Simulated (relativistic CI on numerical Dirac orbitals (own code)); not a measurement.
Radial parameters of Lr⁹¹⁺

Method of calculation: Dirac-Coulomb-Breit CI, KLI orbitals optimised for each configuration, model QED (radiative potential, 1s self-energy scaled to tabulated hydrogen-like ionisation energies), unscaled Slater integrals (own radial code, finite nucleus).

Slater integrals F^k, G^k are unscaled and averaged over j, outside the closed core [Ne]; ζ comes from projecting the Hamiltonian with its Breit term on Σ l·s of the shell.

- 3s.3p: G^1(3s,3p) = 1.0445e+06, ζ(3p) = 1.0329e+07 cm⁻¹; <r>(3s) = 0.1153, <r^2>(3s) = 0.01534, <r>(3p) = 0.1179, <r^2>(3p) = 0.01628 (bohr units).
- 3p2: F^2(3p,3p) = 801770, ζ(3p) = 1.0331e+07 cm⁻¹; <r>(3p) = 0.1179, <r^2>(3p) = 0.0163 (bohr units).
- 3s.3d: G^2(3s,3d) = 709250, ζ(3d) = 1.222e+06 cm⁻¹; <r>(3s) = 0.1153, <r^2>(3s) = 0.01535, <r>(3d) = 0.1072, <r^2>(3d) = 0.01326 (bohr units).

Averages of the first 10 configurations, taken without configuration mixing, which lowers the lowest level and can move excited configurations by several eV; other configurations of the list can lie among them:

```tsv
Configuration	Parity	States	Average energy above the lowest level (eV)
3s2	even	1	4.7
3s.3p	odd	12	1547.2
3p2	even	15	3126.6
3s.3d	even	20	2724.8
3d2	even	45	5463.7
3p.3d	odd	60	4288.2
3p.4s	odd	12	9030.4
3s.4s	even	4	7460.0
3d.4s	even	20	10190.5
3s.4p	odd	12	8100.2
```

Run time: the calculation behind this needed 0.83 s of wall time on one thread (processor not recorded).
